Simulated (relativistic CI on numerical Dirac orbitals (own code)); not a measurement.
**Ac XXXI: q coefficients and field-shift factors**

Calculated at this level of theory: Dirac-Coulomb-Breit CI, separate exchange-only KLI orbitals for each configuration, derivatives by finite differences, unscaled Slater integrals, QED left out (own radial code, finite nucleus).

Configurations in the expansion (outside the closed core [Ar] 3d10 4s2): 4p⁶4d¹⁰4f¹³, 4p⁶4d¹⁰4f¹²5s, 4p⁶4d⁹4f¹⁴, 4p⁶4d¹⁰4f¹¹5s², 4p⁶4d¹⁰4f¹²5p, 4p⁶4d¹⁰4f¹²5d, 4p⁵4d¹⁰4f¹⁴, 4p⁶4d⁹4f¹²5s². Levels of other configurations are missing.

With x = (α/α₀)² − 1 an excitation energy changes as ω = ω₀ + qx; K = 2q/ω₀ is the relative enhancement. Terms are leading LS components, so labels can repeat. The field-shift factor is F = δν/δ⟨r²⟩ for the transition from the lowest level.

Lowest level 4p⁶4d¹⁰4f¹³ ²F°7/2.

```
               Level  ω₀ (cm⁻¹)    q (cm⁻¹)  F (GHz/fm²)
  4p⁶4d¹⁰4f¹³ ²F°5/2      73841       68200         6.83
4p⁶4d¹⁰4f¹²5s ⁴H13/2    1063173  -1.097e+06         2730
4p⁶4d¹⁰4f¹²5s ²H11/2    1075283  -1.092e+06         2720
 4p⁶4d¹⁰4f¹²5s ⁴F9/2    1078888  -1.098e+06         2730
 4p⁶4d¹⁰4f¹²5s ²G7/2    1086436  -1.095e+06         2730
 4p⁶4d¹⁰4f¹²5s ²D5/2    1122911  -1.091e+06         2730
 4p⁶4d¹⁰4f¹²5s ²D3/2    1123001  -1.087e+06         2730
 4p⁶4d¹⁰4f¹²5s ⁴H9/2    1138347  -1.028e+06         2740
4p⁶4d¹⁰4f¹²5s ⁴H11/2    1139054  -1.029e+06         2730
 4p⁶4d¹⁰4f¹²5s ⁴F7/2    1150399  -1.028e+06         2740
 4p⁶4d¹⁰4f¹²5s ²G9/2    1154577  -1.027e+06         2730
 4p⁶4d¹⁰4f¹²5s ⁴F5/2    1159182  -1.028e+06         2730
 4p⁶4d¹⁰4f¹²5s ²F7/2    1160575  -1.025e+06         2730
```

At this charge energies of transitions that change n are usually good to better than 1 %, and those within a shell (Δn = 0) to a few per cent.

Q: Which transition from the lowest level has the largest |K|?

A: 4p⁶4d¹⁰4f¹²5s ⁴H13/2 at 1063173 cm⁻¹, K = -2.06.
